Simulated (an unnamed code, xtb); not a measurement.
Final energies of Ga(Et)3, multiplicity 1 in kcal/mol relative to the start "ligands placed rigidly round Ga1: T-shaped", each level at its own relaxed geometry (xtb for GFN2-xTB, else the unnamed code in def2-SVP; the unnamed code runs restricted). An optimiser finds the nearest stationary point, so a lower structure may exist.

The structure taken as zero, at B3LYP (VWN5)/def2-SVP:

```xyz
22

Ga    -0.0013     0.0038    -0.0007
C     -1.1229     0.0232     1.6615
C     -0.4438     0.4917     2.9549
H     -1.5316    -0.9980     1.7855
H     -2.0100     0.6478     1.4411
H     -0.0635     1.5239     2.8691
H      0.4202    -0.1419     3.2185
H     -1.1308     0.4736     3.8201
C     -0.7942    -0.6064    -1.7385
C     -2.2606    -1.0567    -1.7157
H     -0.1449    -1.4173    -2.1208
H     -0.6535     0.2200    -2.4616
H     -2.9331    -0.2505    -1.3766
H     -2.4187    -1.9079    -1.0316
H     -2.6175    -1.3749    -2.7117
C      1.9125     0.5981     0.0741
C      2.7087     0.5508    -1.2364
H      2.4085    -0.0138     0.8519
H      1.9130     1.6234     0.4915
H      2.2555     1.1866    -2.0160
H      2.7574    -0.4705    -1.6512
H      3.7506     0.8948    -1.1072
```
Charge 0, spin multiplicity 1.

Some of these ends are very flat (a mode under 20 cm⁻¹), so their symmetry is not resolved and earns no star.

| start | ends at B3LYP (VWN5) as | GFN2-xTB | PBE | B3LYP (VWN5) |
|---|---|---|---|---|
| ligands placed rigidly round Ga1: T-shaped | same bonds, trigonal planar (C3h) | 0.0 | 0.0 | 0.0 |
| reference geometry (rough xTB geometry) | same bonds, trigonal planar (C1); against the zero: another conformation, C–C–Ga–C torsions 0/9/73/106/173/179° against 0/1/180° | 0.8 | 0.8 | 0.7 |
